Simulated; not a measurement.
Total energies of `C=C1[SiH2][Te]1`.

| atom | x (Å) | y (Å) | z (Å) |
| --- | --- | --- | --- |
| C1 | 0.2411 | 0.3621 | 1.5415 |
| C2 | 0.1467 | 0.3025 | 0.2248 |
| Si3 | -0.3268 | -0.5836 | -1.2861 |
| Te4 | 0.6696 | 1.6570 | -1.3718 |
| H5 | 0.6500 | 1.2170 | 2.0699 |
| H6 | -0.1004 | -0.4721 | 2.1493 |
| H7 | 0.4840 | -1.7436 | -1.7215 |
| H8 | -1.7642 | -0.7393 | -1.6061 |

The species carries charge 0 and has multiplicity 1. Correlated methods include outer-core shells of Te, which these sets cover unevenly. Te: def2 effective core potential. All single points use the PBE0-D4/def2-TZVP geometry. Basis def2-TZVPP.

RPA on PBE orbitals: Hartree–Fock energy of these orbitals -633.94080 Eh, correlation -1.33460 Eh (frozen core).

```
             functional                                       kind  energy without D4 (Eh)  D4 term (kJ/mol)
                   BLYP                                        GGA              -636.04512             -47.4
                 r2SCAN                                   meta-GGA              -636.16689              -4.9
                   PBE0         global hybrid, 25 % exact exchange              -635.92646             -18.6
                  B3LYP                        global hybrid, 20 %              -636.24662             -36.1
                r2SCANh                      meta-GGA hybrid, 10 %              -636.14909              -5.3
HSE06 (plane-wave form)                            screened hybrid              -635.91386             -17.6
                ωB97X-V       range-separated hybrid GGA with VV10              -636.04397                 –
                ωB97M-V  range-separated hybrid meta-GGA with VV10              -636.04391                 –
                 B2PLYP                              double hybrid              -635.76559                 –
               PBE-QIDH                              double hybrid              -635.66275                 –
```

Question: Give the same for LDA (SPW92), PBE, revPBE, B97M-V, r2SCAN0, BHLYP, CAM-B3LYP, LC-ωPBE. (Best estimate.)

Answer: the program gave:
```json
{"functional": "LDA (SPW92)", "kind": "LDA", "energy without D4 (Eh)": "-633.85522", "D4 term (kJ/mol)": "–"}
{"functional": "PBE", "kind": "GGA", "energy without D4 (Eh)": "-635.87543", "D4 term (kJ/mol)": "-21.9"}
{"functional": "revPBE", "kind": "GGA", "energy without D4 (Eh)": "-636.10193", "D4 term (kJ/mol)": "-58.0"}
{"functional": "B97M-V", "kind": "meta-GGA with VV10", "energy without D4 (Eh)": "-636.05377", "D4 term (kJ/mol)": "–"}
{"functional": "r2SCAN0", "kind": "meta-GGA hybrid, 25 %", "energy without D4 (Eh)": "-636.12347", "D4 term (kJ/mol)": "-6.0"}
{"functional": "BHLYP", "kind": "global hybrid, 50 %", "energy without D4 (Eh)": "-636.02158", "D4 term (kJ/mol)": "-31.7"}
{"functional": "CAM-B3LYP", "kind": "range-separated hybrid", "energy without D4 (Eh)": "-636.08306", "D4 term (kJ/mol)": "-19.3"}
{"functional": "LC-ωPBE", "kind": "long-range corrected hybrid", "energy without D4 (Eh)": "-636.00821", "D4 term (kJ/mol)": "–"}
```

B3LYP takes the VWN-RPA correlation (the form of Gaussian; ORCA's B3LYP/G). HSE06 is the plane-wave form, built on full-range PBE exchange. The double hybrids freeze the cores in their second-order part.

LC-ωPBE has ω = 0.4 bohr⁻¹.

Wall times of runs on this molecule (8 atoms): LC-wPBE/def2-TZVPP single point, 2.5 s; PBE0-D4/def2-TZVPP single point, 3.8 s; wB97X-V/def2-TZVPP single point, 7.5 s; wB97M-V/def2-TZVPP single point, 11 s; PBE0-D4/def2-TZVP relaxation, 27 s; PBE0-D4/def2-TZVP vibrational analysis, 2 min. They ran on 2 threads of AMD EPYC 9B14. The hosts were shared, and the program was a development build.
